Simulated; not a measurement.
The berkelium ion Bk2+ inside a hard spherical wall (all orbitals vanish at R), configuration held at [Rn] 5f9 and not refilled when levels cross. Calculated with a radial shooting solver on a logarithmic mesh with Libxc functionals: scalar-relativistic Kohn-Sham, LDA (Slater exchange, Perdew-Wang correlation), spin-polarised, spherical densities, point nucleus; open shells are filled with parallel spins first (spin-orbit coupling, left out, can overturn this in heavy ions). Eigenvalues in eV for spin up, with the zero of energy where the potential of the charges vanishes at infinity; a dash marks a level that is unbound or too diffuse for the functional's potential to be trusted. A positive occupied level is held by the wall or, in an anion where self-interaction has pushed it up, behind a barrier. The pressure on the wall is -dE/dV.

| R (bohr) | E (hartree) | kinetic (hartree) | e(5d) | e(6s) | e(6p) | e(5f) | e(7s, empty) | e(6d, empty) | pressure (GPa) |
|---|---|---|---|---|---|---|---|---|---|
| free | -32061.2210 | 38713.715 | -136.56 | -69.994 | -38.866 | -18.908 | -15.490 | -13.687 | 0 |
| 20 | -32061.2210 | 38713.715 | -136.56 | -69.994 | -38.866 | -18.908 | -15.490 | -13.687 | < 0.0001 |
| 12 | -32061.2210 | 38713.715 | -136.56 | -69.994 | -38.866 | -18.908 | -15.490 | -13.687 | < 0.0001 |
| 10 | -32061.2210 | 38713.715 | -136.56 | -69.994 | -38.866 | -18.908 | -15.489 | -13.686 | < 0.0001 |
| 7 | -32061.2209 | 38713.717 | -136.55 | -69.986 | -38.860 | -18.899 | -15.380 | -13.641 | 0.0111 |
| 6 | -32061.2201 | 38713.724 | -136.50 | -69.949 | -38.828 | -18.859 | -15.016 | -13.488 | 0.123 |
| 2.5 | -32058.0114 | 38731.763 | -115.30 | -52.377 | -17.811 | 1.252 | 60.941 | 23.080 | 3140 |

Time and hardware: 7 timed runs behind this needed 0.35 to 0.43 s of wall time each (median 0.41 s), on one thread (processor not recorded).
